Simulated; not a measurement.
Initial-state core-level shifts of the fermium ion Fm2+ when its valence configuration changes from [Rn] 5f12. All-electron calculation, scalar-relativistic Kohn-Sham, r2SCAN, spin-polarised, spherical densities, finite nucleus; open shells are filled with parallel spins first (spin-orbit coupling, left out, can overturn this in heavy ions); meta-GGA in the generalised Kohn-Sham scheme; Fermi nuclear charge, rms radius 5.89 fm (estimated from 0.836 A^(1/3) + 0.57 fm). Program: a radial shooting solver on a logarithmic mesh with Libxc functionals. Shifts are changes of the shell-averaged eigenvalues in eV (positive: less bound); the change of the density at the nucleus, which sets a Mossbauer isomer shift, is in e/bohr^3, on a base of 1.368e+07.

5f10 7p2: 1s -18.199; 2p -18.794; 3p -19.431; 5d -18.265; density at nucleus +397
5f11.5 7s0.5: 1s -3.542; 2p -3.680; 3p -3.822; 5d -3.613; density at nucleus +302
5f10 6d2: 1s -11.223; 2p -11.707; 3p -12.424; 5d -11.211; density at nucleus +342
5f10 7s2: 1s -15.139; 2p -15.768; 3p -16.413; 5d -15.248; density at nucleus +1410
5f8 7s2 7p2: 1s -35.346; 2p -36.776; 3p -38.260; 5d -34.923; density at nucleus +2197
5f11 7p1: 1s -8.897; 2p -9.167; 3p -9.456; 5d -8.996; density at nucleus +182
5f11.5 6d0.5: 1s -2.747; 2p -2.856; 3p -3.013; 5d -2.779; density at nucleus +79
5f10.5 7s1.5: 1s -11.128; 2p -11.581; 3p -12.046; 5d -11.257; density at nucleus +1003
5f10.5 6d1 7s0.5: 1s -9.246; 2p -9.630; 3p -10.131; 5d -9.308; density at nucleus +503

Run times: 10 timed runs behind this needed 0.39 to 0.47 s of wall time each (median 0.41 s), on one thread (processor not recorded).
